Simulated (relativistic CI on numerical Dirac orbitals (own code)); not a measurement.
**Radial parameters of Th³³⁺**

Method of calculation: Dirac-Coulomb-Breit CI, separate exchange-only KLI orbitals for each configuration, model QED (radiative potential, 1s self-energy scaled to tabulated hydrogen-like ionisation energies), unscaled Slater integrals (own radial code, finite nucleus).

Slater integrals F^k, G^k are unscaled and averaged over j, outside the closed core [Ar] 3d10; ζ comes from projecting the Hamiltonian with its Breit term on Σ l·s of the shell.

- 4s²4p⁶4d¹⁰4f¹¹: F^2(4f,4f) = 305830, F^4(4f,4f) = 198910, F^6(4f,4f) = 145310, ζ(4f) = 23958 cm⁻¹; <r>(4f) = 0.3411, <r^2>(4f) = 0.1338 (bohr units).
- 4s²4p⁶4d¹⁰4f¹⁰5s: F^2(4f,4f) = 308390, F^4(4f,4f) = 200680, F^6(4f,4f) = 146640, ζ(4f) = 24401, G^3(4f,5s) = 43390 cm⁻¹; <r>(4f) = 0.3388, <r^2>(4f) = 0.1319, <r>(5s) = 0.6098, <r^2>(5s) = 0.4145 (bohr units).
- 4s²4p⁶4d⁹4f¹²: ζ(4d) = 130490, F^2(4f,4f) = 305400, F^4(4f,4f) = 198610, F^6(4f,4f) = 145080, F^2(4d,4f) = 281460, F^4(4d,4f) = 182970, G^1(4d,4f) = 300280, G^3(4d,4f) = 202860, G^5(4d,4f) = 147760, ζ(4f) = 23791 cm⁻¹; <r>(4d) = 0.3549, <r^2>(4d) = 0.1444, <r>(4f) = 0.3415, <r^2>(4f) = 0.1342 (bohr units).

Averages of the first 10 configurations, taken without configuration mixing, which lowers the lowest level and can move excited configurations by several eV; other configurations of the list can lie among them:

| Configuration | Parity | States | Average energy above the lowest level (eV) |
| --- | --- | --- | --- |
| 4s²4p⁶4d¹⁰4f¹¹ | odd | 364 | 22.0 |
| 4s²4p⁶4d¹⁰4f¹⁰5s | even | 2002 | 211.6 |
| 4s²4p⁶4d⁹4f¹² | even | 910 | 371.5 |
| 4s²4p⁶4d¹⁰4f⁹5s² | odd | 2002 | 414.0 |
| 4s²4p⁶4d¹⁰4f¹⁰5p | odd | 6006 | 325.8 |
| 4s²4p⁶4d⁸4f¹³ | odd | 630 | 723.7 |
| 4s²4p⁵4d¹⁰4f¹² | odd | 546 | 721.0 |
| 4s²4p⁶4d¹⁰4f¹⁰5d | even | 10010 | 462.3 |
| 4s4p⁶4d¹⁰4f¹² | even | 182 | 1021.8 |
| 4s²4p⁴4d¹⁰4f¹³ | odd | 210 | 1420.5 |

Timing: the calculation behind this took 1.5 s (wall time) on one thread (processor not recorded).
